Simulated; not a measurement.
Values are calculated unless marked as measured or tabulated.
Species: Ra2+. Configuration: [Hg] 6p5 7p1 (not the ground configuration).

Code: a radial shooting solver on a logarithmic mesh with Libxc functionals. Model: Dirac Kohn-Sham, BLYP, spin-unpolarised, spherical densities, finite nucleus; open shells are shared between the two j in proportion to 2j + 1; Fermi nuclear charge, rms radius 5.7211 fm.

Energy parts (hartree):
| part | energy |
|---|---|
| total | -25038.5841 |
| kinetic | 29960.9452 |
| electron-nucleus | -63949.9955 |
| Hartree | 9392.6334 |
| exchange-correlation | -442.1672 |

Orbitals (lengths in bohr, moments of r in powers of bohr; <r^-3> diverges for s and p1/2):
1s1/2: occ. 2; eigenvalue (hartree) -3819.252; small-component weight 1.15e-01
2s1/2: occ. 2; eigenvalue (hartree) -701.7809; small-component weight 2.68e-02
2p1/2: occ. 2; eigenvalue (hartree) -676.2774; small-component weight 2.70e-02
2p3/2: occ. 4; eigenvalue (hartree) -563.2454; <r^-3> 30090; small-component weight 2.32e-02
3s1/2: occ. 2; eigenvalue (hartree) -174.5360; small-component weight 9.14e-03
3p1/2: occ. 2; eigenvalue (hartree) -162.8384; small-component weight 9.10e-03
3p3/2: occ. 4; eigenvalue (hartree) -137.1109; <r^-3> 7320; small-component weight 8.00e-03
3d3/2: occ. 4; eigenvalue (hartree) -118.0798; <r^-3> 1296; small-component weight 7.89e-03
3d5/2: occ. 6; eigenvalue (hartree) -112.7435; <r^-3> 1022; small-component weight 7.60e-03
4s1/2: occ. 2; eigenvalue (hartree) -43.29382; small-component weight 3.25e-03
4p1/2: occ. 2; eigenvalue (hartree) -38.07678; small-component weight 3.16e-03
4p3/2: occ. 4; eigenvalue (hartree) -31.52611; <r^-3> 1879; small-component weight 2.73e-03
4d3/2: occ. 4; eigenvalue (hartree) -23.07532; <r^-3> 308.3; small-component weight 2.52e-03
4d5/2: occ. 6; eigenvalue (hartree) -21.85838; <r^-3> 237.0; small-component weight 2.42e-03
4f5/2: occ. 6; eigenvalue (hartree) -10.79537; <r^-3> 56.31; small-component weight 2.07e-03
4f7/2: occ. 8; eigenvalue (hartree) -10.49281; <r^-3> 52.98; small-component weight 2.03e-03
5s1/2: occ. 2; eigenvalue (hartree) -9.51555; small-component weight 9.84e-04
5p1/2: occ. 2; eigenvalue (hartree) -7.57105; small-component weight 8.95e-04
5p3/2: occ. 4; eigenvalue (hartree) -6.13095; <r^-3> 410.5; small-component weight 7.54e-04
5d3/2: occ. 4; eigenvalue (hartree) -3.30082; <r^-3> 52.89; small-component weight 5.69e-04
5d5/2: occ. 6; eigenvalue (hartree) -3.09594; <r^-3> 40.05; small-component weight 5.38e-04
6s1/2: occ. 2; eigenvalue (hartree) -1.89746; small-component weight 2.25e-04
6p1/2: occ. 1.66667; eigenvalue (hartree) -1.36675; small-component weight 1.77e-04
6p3/2: occ. 3.33333; eigenvalue (hartree) -1.14026; <r^-3> 63.29; small-component weight 1.43e-04
7p1/2: occ. 0.333333; eigenvalue (hartree) -0.41831; small-component weight 3.65e-05
7p3/2: occ. 0.666667; eigenvalue (hartree) -0.37747; <r^-3> 11.92; small-component weight 3.18e-05

The highest occupied level is 7p3/2 at -10.271 eV. The electron density at the nucleus is 4.436e+06 e/bohr^3. Summed over all electrons, <r^2> = 76.06 bohr^2, which gives a Langevin (diamagnetic) susceptibility term of -60.2 x 10^-6 cm^3/mol. The density falls to 0.001 e/bohr^3 at r = 4.86 bohr.

Cost: the calculation behind this took 0.21 s of wall time on one thread (processor not recorded).
